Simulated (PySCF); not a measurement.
A computed series [M(H2O)4]3+

Computed with PySCF 2.14.0, PBE0, def2-SVP on the ligands, density fitting, scalar-relativistic core potentials, no spin-orbit coupling, vacuum. Each member is relaxed from one template within its symmetry. Distances are means of the shortest metal–ligand contacts, charges and spins Mulliken's; removal energies are rigid, with the ligand's formal charge and no counterpoise, so too large; for an anion taken off a cation in vacuum most of it is the attraction of opposite charges, and multiply charged cations can part far more cheaply with an electron moved from ligand to metal. lcecp potentials hold a fixed number of 4f electrons in the core, out of states, spins and gaps.

| metal | basis on the metal | state | point group | M–H2O (Å) | charge on M (e) | spin on M (e) | removal of one H2O (eV) | strongest infrared band, degenerate modes summed (cm⁻¹) | unstable modes (below −25 cm⁻¹) |
| --- | --- | --- | --- | --- | --- | --- | --- | --- | --- |
| La | def2-SVP with ECP46 | singlet | D2d | 2.439 | 1.84 | 0.00 | 3.02 | – | 3 |
| Nd | lcecp-1-SVP with ECP49 | singlet + 4f3 in core | S4 | 2.354 | 1.80 | – | 3.24 | 3629 | 0 |
| Eu | lcecp-1-SVP with ECP52 | singlet + 4f6 in core | S4 | 2.320 | 1.78 | – | 3.33 | 3624 | 0 |
| Tm | lcecp-1-SVP with ECP58 | singlet + 4f12 in core | S4 | 2.236 | 1.71 | – | 3.57 | 3610 | 0 |
| Tl | def2-SVP with ECP60 | singlet | S4 | 2.189 | 1.39 | 0.00 | 3.93 | – | not given |
| Cm | Stuttgart RSC 1997 with ECP60 | octet | S4 | 2.335 | 1.66 | 7.03 | 3.35 | – | not given |

Task: What does the calculation give for Dy, lcecp-1-SVP with ECP55?

Result: state: singlet + 4f9 in core, point group: S4, M–H2O (Å): 2.277, charge on M (e): 1.74, removal of one H2O (eV): 3.46, strongest infrared band, degenerate modes summed (cm⁻¹): 3614, unstable modes (below −25 cm⁻¹): 0.
```xyz
13

Dy    0.0000    0.0000    0.0000
O     1.3541    1.3267    1.2615
H     2.1582    1.0699    1.7680
H     1.2840    2.2957    1.4223
O    -1.3541   -1.2615    1.3267
H    -1.2840   -1.4223    2.2957
H    -2.1582   -1.7680    1.0699
O     1.3541   -1.3267   -1.2615
H     1.2840   -2.2957   -1.4223
H     2.1582   -1.0699   -1.7680
O    -1.3541    1.2615   -1.3267
H    -2.1582    1.7680   -1.0699
H    -1.2840    1.4223   -2.2957
```

From Nd to Tm the M–H2O distance shrinks by 0.12 Å, the lanthanide contraction, and the energy to remove one H2O rises by 0.33 eV.

Members with unstable modes aren't minima as they stand: saddle points kept by symmetry or, where the modes are soft, flat surfaces and noise. Moved off a saddle point of the template and relaxed again: Nd, Eu, Dy, Tm, Tl, Cm. One start shape was tried for each, so a minimum needn't be the lowest isomer. Open shells may have lower solutions than those found.

Run times: 26 timed runs behind this (inputs of 13 atoms) took 1.8 s to 7.4 min of wall time each (median 85 s), on 2 to 4 threads of various Arm Neoverse and Intel Xeon processors. The hosts were shared with other jobs.
